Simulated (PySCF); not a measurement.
Removing the step error of a finite difference

System: C4H8O (SMILES CCC(C)=O), singlet, geometry from GFN2-xTB. Level: HF/6-31G, polarisability (PySCF). Sums are taken with unrounded values, so a last digit can differ.

Second differences of the energy in a field along z gave a polarisability along z of 39.204 bohr³ at step 0.005 and 39.226 bohr³ at step 0.02 (atomic units).

Question: Extrapolate to zero step.

Answer: The leading error of a symmetric difference goes as h², so A(h) = A0 + c h². Then c = (39.226 - (39.204))/(0.02² - 0.005²) = 57.2 (atomic units) and A0 = 39.204 - c × 0.005² = 39.203 bohr³. The analytic value from the same program and level is 39.203 bohr³: the smaller step missed it by 0.001, the extrapolation by 0.000.
